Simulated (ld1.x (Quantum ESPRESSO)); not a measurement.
PBEsol ultrasoft dataset for mendelevium, fully relativistic all-electron reference.

```json
{
  "Element": "mendelevium",
  "Generator": "ld1.x (Quantum ESPRESSO) 7.5",
  "Type": "ultrasoft",
  "Functional": "PBEsol",
  "Relativity": "fully relativistic",
  "Frozen core": "[Xe] 4f14 5d10",
  "Valence charge": "23",
  "Reference configuration": "5f13 6s2 6p6 6d0 7s1 7p1",
  "Partial waves": "6s (bound): rcut 1.65, rcutus 1.75 bohr; 7s (bound): rcut 1.65, rcutus 1.75 bohr; 6p (bound): rcut 2.65, rcutus 2.90 bohr; 7p (bound): rcut 2.65, rcutus 2.90 bohr; 6d (bound, empty): rcut 2.15, rcutus 2.30 bohr; 6d channel at 1.7 Ry: rcut 2.15, rcutus 2.30 bohr; 5f (bound): rcut 0.90, rcutus 0.95 bohr; 5f channel at 0.05 Ry: rcut 0.90, rcutus 0.95 bohr",
  "Local potential": "all-electron potential smoothed inside 0.85 bohr (lloc = -1)",
  "Core correction": "Bessel-smoothed model core, default radius (core density twice the valence density)",
  "Augmentation charge": "PSQ, radius 0.90 bohr"
}
```

Open shells are filled in proportion to 2j + 1 (rel_dist='average').

All-electron outer shells of the reference configuration (PBEsol, scalar-relativistic, ld1.x):

```csv
shell,level (eV),outermost node (bohr),outermost maximum (bohr)
5p,-294.08,0.35,0.60
5d,-143.45,0.37,0.67
6s,-64.17,0.65,1.12
6p,-27.37,0.75,1.38
5f,-7.44,0.36,0.81
7s,-5.31,1.47,3.03
6d,-1.68,0.89,2.28
7p,-1.65,1.95,4.82
```

What does a ghost test show?

Ghost states, extra bound levels that the all-electron valence spectrum of the same l lacks: p1/2 at -247.4 eV, d5/2 at -163.0 eV, d3/2 at -135.7 eV (s, p3/2 not tested). A true bound ghost makes a file unfit for plane-wave use.

Is the overlap operator S = 1 + Σ q|β⟩⟨β| positive definite (Bessel basis up to 400 Ry)?

No: its lowest eigenvalue is -1.141, in the p3/2 channel, so the generalised eigenproblem breaks down once the basis is large enough.

Its largest configuration-test error is +0.8 meV (5f13 6s2 6p6 6d0 7s0 7p0). Test run stopped at test 4 of 7 (negative rho).

Its overlap operator is not positive definite in a basis up to 400 Ry (lowest eigenvalue s -0.18, p3/2 -1.14), so the file is unfit for use: the generalised eigenproblem breaks down once the basis is large enough, and its test numbers describe a broken file.

Timing: the calculation behind this took 4.1 s (wall time) on one thread (processor not recorded).
